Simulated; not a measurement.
Values are calculated unless marked as measured or tabulated.
Ionisation of the thorium ion Th+, [Rn] 6d1 7s2, to Th2+, [Rn] 5f1 6d1, under several functionals. Scalar-relativistic Kohn-Sham, spin-polarised, spherical densities, finite nucleus; open shells are filled with parallel spins first (spin-orbit coupling, left out, can overturn this in heavy ions); a radial shooting solver on a logarithmic mesh with Libxc functionals.

functional	E(Th+) (hartree)	Exc (hartree)	IE (eV)	-e(HOMO) (eV)	<r> HOMO (bohr)	IE error (eV)
PBEsol	-26426.6938	-446.5175	11.659	9.814	2.837	-0.441
BP86	-26435.9239	-455.6909	11.894	9.901	2.840	-0.206
LDA (Slater exchange, Perdew-Wang correlation)	-26419.9366	-439.8182	12.009	9.897	2.839	-0.091
r2SCAN	-26436.3877	-453.5391	11.471	9.785	2.837	-0.629
XLYP	-26435.7494	-455.4961	11.966	9.547	2.849	-0.134
PBE	-26433.2412	-453.0258	11.679	9.781	2.838	-0.421

NIST Atomic Spectra Database: 12.1 eV (measured). Closest: LDA (Slater exchange, Perdew-Wang correlation). The Delta-SCF values span 0.54 eV, the total energies 16.45 hartree. The highest occupied level is 6d. Open shells are spherical and high-spin; term and fine-structure splittings are not resolved. Spin-orbit splitting is averaged out at the scalar-relativistic level.

Run times: 12 timed runs behind this took 0.29 to 0.37 s of wall time each (median 0.33 s), on one thread (processor not recorded).
